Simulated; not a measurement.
Results of a calculation; reference values are marked as such.
Polarisability of the holmium ion Ho+, [Xe] 4f11 6s1, at imaginary frequency. Level of theory: scalar-relativistic Kohn-Sham, LDA (Slater exchange, Perdew-Wang correlation), spin-polarised, spherical densities, finite nucleus; open shells are filled with parallel spins first (spin-orbit coupling, left out, can overturn this in heavy ions); Fermi nuclear charge, rms radius 5.2022 fm (a radial shooting solver on a logarithmic mesh with Libxc functionals). Response by self-consistent Sternheimer equations with the Hartree and adiabatic LDA kernel, the relativistic mass of each level held fixed and spin-orbit coupling left out.

| w (hartree) | alpha1(iw) (bohr^3) |
|---|---|
| 0.00266 | 60.67 |
| 0.0143 | 60.14 |
| 0.0360 | 57.39 |
| 0.0697 | 50.13 |
| 0.118 | 38.47 |
| 0.186 | 26.28 |
| 0.280 | 17.07 |
| 0.413 | 11.26 |
| 0.605 | 7.705 |
| 0.892 | 5.326 |
| 1.35 | 3.506 |
| 2.12 | 2.066 |
| 3.59 | 1.032 |
| 6.94 | 0.4022 |
| 17.5 | 0.09499 |

Static values: alpha1 = 60.69 bohr^3 (8.993 angstrom^3; uncoupled 95.49). C6 = 484.1, triple-dipole C9 = 20100 atomic units. One-pole (London) frequency 4 C6 / (3 alpha1^2) = 0.175 hartree, against 0.319 for minus the highest occupied eigenvalue.

The run behind this took 3.1 s (wall time) on one thread (processor not recorded).
